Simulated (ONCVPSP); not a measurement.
# Before and after: ONCV potential for Th

```
Element                 : thorium
Generator               : ONCVPSP 4.0.1
Type                    : optimised norm-conserving Vanderbilt (ONCV)
Functional              : PBE
Relativity              : scalar-relativistic
Frozen core             : [Xe] 4f14 5d10
Valence charge          : 12
Reference configuration : 6s2 6p6 6d2 7s1 (charge +1)
Partial waves           : 6s+7s: rc 2.70 bohr, ncon 5, nbas 9, qcut 5 1/bohr, 2 projectors; 6p: rc 3.10 bohr, ncon 4, nbas 7, qcut 3.7 1/bohr, 2 projectors, debl 0.3 Ha; 6d: rc 3.65 bohr, ncon 4, nbas 9, qcut 4.3 1/bohr, 2 projectors, debl 2.7 Ha; f scattering state at 0.21 Ha: rc 4.00 bohr, ncon 3, nbas 8, qcut 2.8 1/bohr, 2 projectors, debl 2.5 Ha
Local potential         : polynomial inside 2.70 bohr (lpopt 5, dvloc0 3 Ha)
Core correction         : Teter function, fcfact 5, rcfact 1.25
```

In the p channel the program set the typed energies aside and used -1.078, 0.050 Ha. In the f channel the program set the typed energies aside and used -0.360, 2.140 Ha.

All-electron outer shells of the reference configuration (PBE, scalar-relativistic, ld1.x):

| shell | level (eV) | outermost node (bohr) | outermost maximum (bohr) |
| --- | --- | --- | --- |
| 6s | -51.90 | 0.81 | 1.42 |
| 6p | -29.33 | 0.93 | 1.67 |
| 7s | -9.46 | 1.81 | 3.40 |
| 6d | -8.65 | 1.12 | 2.37 |

Change: p: qcut 2.1.

Cutoffs: the cutoffs (Ha) at which the residual kinetic energy of the hardest occupied pseudo-wave falls to 1 and 0.1 mHa per electron; they do not see the model core or the augmentation charge, which bear on the density cutoff. Errors are all-electron minus pseudo energies relative to the spin-unpolarised reference configuration.

Problem. How do hardness, ghosts and transferability respond?

Solution. The potential gets harder (8.9 Ha and 11 Ha → 13 Ha and 16 Ha); of the 4 tests that both files solve, the error grows in 3 and shrinks in 1 by more than 15 % and 0.3 meV (median size 2.9 → 8.8 meV); neither file shows a bound ghost.

```tsv
quantity	base	changed
cutoff, loose	8.9 Ha	13 Ha
cutoff, tight	11 Ha	16 Ha
loose cutoff by channel	s 8.9 Ha, p 4.5 Ha, d 4.7 Ha	s 8.9 Ha, p 13 Ha, d 4.7 Ha
bound ghosts	none	none
GHOST(+) flags under 300 eV	none	none
error for 6s2 6p6 6d2 7s2, meV [ΔE -6.89 eV]	+1.4	+0.5
error for 6s2 6p6 6d2 7s0, meV [ΔE 12.18 eV]	-4.5	-7.0
error for 6s2 6p6 6d1 7s0, meV [ΔE 31.00 eV]	+1.1	-15
error for 6s2 6p6 6d1 7s2, meV [ΔE -0.69 eV]	-6.9	-11
s: phases at 2.73 bohr within 0.05 rad from the reference energy up to (Ha; the scan ends near 5)	2.3	2.3
p: phases at 3.14 bohr within 0.05 rad from the reference energy up to (Ha; the scan ends near 5)	2.7	2.6
d: phases at 3.71 bohr within 0.05 rad from the reference energy up to (Ha; the scan ends near 5)	0.5	0.5
f: phases at 4.06 bohr within 0.05 rad from the reference energy up to (Ha; the scan ends near 5)	-0.4	-0.4
rms error of d²Exc/dni dnj with the model core, mHa	0.52	0.46
```

Base: The cutoffs count occupied waves only; projector 2 of the f channel, the hardest unoccupied one, needs 23 Ha at the loose tolerance.

Two timed runs behind this took 6.4 s of wall time each, on one thread (processor not recorded).
